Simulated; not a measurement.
Coulomb parameter of the 5f shell of the californium ion Cf+ in the model configuration [Rn] 5f9.5 7s1.5, as a second difference U = [E(n + 0.5) + E(n - 0.5) - 2 E(n)] / (0.5)^2 with all orbitals relaxed. "Bare": the charge of the atom changes with n. "Screened": the 7s shell takes up the change at fixed total charge, which measures U(5f,5f) + U(7s,7s) - 2 U(5f,7s). Calculated with a radial shooting solver on a logarithmic mesh with Libxc functionals: scalar-relativistic Kohn-Sham, PBEsol, spin-unpolarised, spherical densities, finite nucleus; Fermi nuclear charge, rms radius 5.84 fm (estimated from 0.836 A^(1/3) + 0.57 fm). Estimate both.

Answer. U(bare) = 12.900 eV, U(screened by 7s) = 4.071 eV, against the Slater integral F0(5f,5f) = 21.450 eV with frozen orbitals.

Run times: 5 timed runs behind this took 0.2 to 0.21 s of wall time each (median 0.2 s), on one thread (processor not recorded).
